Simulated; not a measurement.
`BCN(B)C` + `OBS` → `BCSBO` + `BNC`  (substitution at a C–N bond)

Calculated with an electronic-structure code (gas phase, PBE0-D4/def2-TZVP geometries, no zero-point term in ΔE). CCSD(T)/CBS adds triple-zeta CCSD(T) − MP2 to the extrapolated MP2 energy (def2 sets, frozen cores). DFT in def2-TZVPP. B3LYP here is the variant with VWN-RPA as its local correlation; programs differ in this. One conformer a species, not always the lowest. Close contacts that the SMILES don't draw, and that count in the energies: S···B 2.14 Å in `BCSBO`.

| level | ΔE (kJ/mol) |
| --- | --- |
| ωB97X-V | -40.5 |
| ωB97M-V | -46.6 |
| PBE | -58.3 |
| B3LYP | -39.7 |
| HF/def2-TZVPP | -12.7 |
| MP2/def2-TZVPP | -52.2 |
| CCSD(T)/def2-TZVPP | -43.9 |
| MP2/def2-QZVPP | -53.7 |

Task: What does CCSD(T)/CBS give? (Estimate.)

Result: Computed: -46.5 kJ/mol. The listed levels differ from it by 6.0, -0.1, -11.8, 6.8, 33.8, -5.7, 2.6, -7.2 kJ/mol.

Largest T1 diagnostic among the species: 0.014.

From PBE to PBE0 (25 % exact exchange), in def2-TZVPP and without D4, ΔE moves by +5.4 kJ/mol. In def2-TZVPP, CCSD(T) changes the Hartree–Fock value by −31.1 kJ/mol (the triples alone add −7.1 kJ/mol) and MP2 changes it by −39.5 kJ/mol.

CCSD(T)/CBS has its own doubt, a few kJ/mol and more with outer-core shells, so smaller differences from it don't rank the levels.

Wall-clock times of runs on species here (6 to 14 atoms): PBE0-D4/def2-TZVPP single point (4 runs), 0.85 to 2.3 s each; CCSD(T)/def2-TZVPP single point (4 runs), 6 s to 2.6 min each. They ran on 2 to 4 threads of Arm Neoverse V2 (where recorded). Some hosts were shared, so the times are rough. The program was a development build.
